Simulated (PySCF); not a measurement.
A GIAO shielding run with PySCF (density fitting, non-relativistic, gas phase) on SMILES C=C[Si@H](S)OC, C3H8OSSi:

```
$ OMP_NUM_THREADS=1 python probes_run.py task.json out

{"job": {"kind": "nmr", "xc": "PBE0", "basis": "pcSseg-1"}, "charge": 0, "multiplicity": 1}
C      2.793675    -0.099215     0.316024
C      1.529588    -0.254869     0.672689
Si     0.094335    -0.158603    -0.526690
S     -0.160106     1.848406    -1.312981
O     -1.167369    -0.547794     0.412697
C     -2.533260    -0.465154     0.121946
H      3.607003    -0.152059     1.022950
H      3.073225     0.090974    -0.707163
H      1.295740    -0.446208     1.712075
H      0.205460    -0.945961    -1.747383
H     -0.057195     2.468743    -0.146765
H     -2.841773    -1.317024    -0.487361
H     -3.078738    -0.478549     1.065665
H     -2.761262     0.456840    -0.417870
```

Hardware: 1 thread of an Intel Xeon, shared host. The job also computes population analyses, field gradients.

Problem. How large is the calculation?

Solution. 64 electrons, 156 basis functions and 856 auxiliary functions.

Problem. How long does it take, and how much memory does it need?

Solution. 62 s of wall time, with 13 SCF cycles and 5 response iterations; peak memory 0.72 GiB. Times on a shared host scatter by some tens of per cent.
